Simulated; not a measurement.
Coulomb parameter of the 5f shell of the nobelium ion No+ in the model configuration [Rn] 5f13 6d1 7s1, as a second difference U = [E(n + 0.5) + E(n - 0.5) - 2 E(n)] / (0.5)^2 with all orbitals relaxed. "Bare": the charge of the atom changes with n. "Screened": the 6d shell takes up the change at fixed total charge, which measures U(5f,5f) + U(6d,6d) - 2 U(5f,6d). Calculated with a radial shooting solver on a logarithmic mesh with Libxc functionals: Dirac Kohn-Sham, BLYP, spin-unpolarised, spherical densities, point nucleus; open shells are shared between the two j in proportion to 2j + 1.

case,configuration,E - E(n) (eV)
start,[Rn] 5f13 6d1 7s1,0.000
bare +0.5,[Rn] 5f13.5 6d1 7s1,-7.028
bare -0.5,[Rn] 5f12.5 6d1 7s1,10.398
screened +0.5,[Rn] 5f13.5 6d0.5 7s1,-4.484
screened -0.5,[Rn] 5f12.5 6d1.5 7s1,5.387

U(bare) = 13.478 eV, U(screened by 6d) = 3.614 eV, against the Slater integral F0(5f,5f) = 23.941 eV with frozen orbitals.

Time and hardware: 5 timed runs behind this took 0.2 to 0.22 s of wall time each (median 0.21 s), on one thread (processor not recorded).
